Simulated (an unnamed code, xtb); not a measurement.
# Relative energy of two isomers of C6H8ClN

Structure a: `Cc1cc(Cl)cn1C`, a singlet. Structure b: `N#C[C@@H]1CC[C@@H](Cl)C1`, a singlet. Both are isolated molecules in the gas phase, relaxed with B3LYP-D3(BJ)/def2-SVP; the shapes shown needn't be the lowest conformers.

a (Å):

```xyz
16

C     0.5495   -1.3462   -0.4073
C    -0.1980   -0.1274    0.0218
C     0.0757    0.7796    1.0339
C    -0.9619    1.7523    1.0081
C    -1.8382    1.4233   -0.0068
C    -1.9869   -0.4083   -1.7144
Cl   -1.1088    3.1187    2.0659
N    -1.3620    0.2742   -0.6027
H     0.8885   -1.2816   -1.4562
H     1.4404   -1.4768    0.2219
H    -0.0590   -2.2633   -0.3185
H     0.9221    0.7511    1.7156
H    -2.7478    1.9132   -0.3425
H    -2.2681   -1.4392   -1.4449
H    -2.8967    0.1328   -2.0046
H    -1.3156   -0.4504   -2.5875
```

b (Å):

```xyz
16

C     0.1932   -1.9080   -1.0449
C    -0.0509   -0.4826   -0.8371
C    -0.0041   -0.0471    0.6690
C    -1.3105    0.7380    0.9100
C    -1.7706    1.1764   -0.4779
C    -1.4418   -0.0269   -1.3533
Cl   -0.8029    2.6249   -1.0306
N     0.3711   -3.0433   -1.1949
H     0.7220    0.0702   -1.3922
H     0.8755    0.5885    0.8363
H     0.0824   -0.9130    1.3388
H    -1.1922    1.5823    1.6025
H    -2.0879    0.0737    1.3237
H    -2.8209    1.4882   -0.5278
H    -1.4500    0.1955   -2.4283
H    -2.1923   -0.8106   -1.1594
```

Problem. Which of the two would you expect CCSD(T)/def2-SVP + ΔMP2/def2-TZVPP electronic energies to favour?

Solution. Structure b; the calculation gives E(b) − E(a) = −8.4 kcal/mol.

The same difference at several levels:

```
                             level               geometry  E(b) − E(a) (kcal/mol)  departure from the last row (kcal/mol)  job, with rough time for the two
                          GFN2-xTB               GFN2-xTB                     +20.7                                   +29.1                      optimisation
                         HF/STO-3G               GFN2-xTB                     −26.6                                   −18.2               single point, 0.8 s
                r2SCAN-D4/def2-SVP               GFN2-xTB                      +3.8                                   +12.2               single point, 5.3 s
             B3LYP-D3(BJ)/def2-SVP  B3LYP-D3(BJ)/def2-SVP                      +1.4                                    +9.8                optimisation, 98 s
                       HF/def2-SVP  B3LYP-D3(BJ)/def2-SVP                      −9.5                                    −1.1           part of the CCSD(T) run
                      MP2/def2-SVP  B3LYP-D3(BJ)/def2-SVP                      −5.9                                    +2.5           part of the CCSD(T) run
                  CCSD(T)/def2-SVP  B3LYP-D3(BJ)/def2-SVP                      −8.0                                    +0.4                      single point
CCSD(T)/def2-SVP + ΔMP2/def2-TZVPP  B3LYP-D3(BJ)/def2-SVP                      −8.4                                                     single point, 2.9 min
```

As drawn, b has 1 C≡N, 5 C–C in place of 3 C∷C, 2 C∷N, 1 C–N (∷ is an aromatic bond). Structure a has a 5-membered ring (with an aromatic ring), b a 5-membered ring.

GFN2-xTB, r2SCAN-D4/def2-SVP, B3LYP-D3(BJ)/def2-SVP put the two in the other order. The largest departure from CCSD(T)/def2-SVP + ΔMP2/def2-TZVPP is that of GFN2-xTB, 29.1 kcal/mol. The last row adds to CCSD(T) the change of the MP2 difference between the two basis sets, here −0.4 kcal/mol.

With thermal terms from frequencies at re-optimised GFN2-xTB minima (ideal gas, soft modes damped towards free rotors, one conformer each, 298.15 K, 1 atm): the zero-point term adds +1.2 kcal/mol; ΔH is −7.7 and ΔG −6.9 kcal/mol.

The correlated steps freeze 12 core orbitals. Mirror images aren't counted in ΔG. Codes used: unnamed code, xtb 6.7.1; the last row on 2 threads of Intel(R) Xeon(R) Platinum 8488C (Sapphire Rapids) on a shared host.
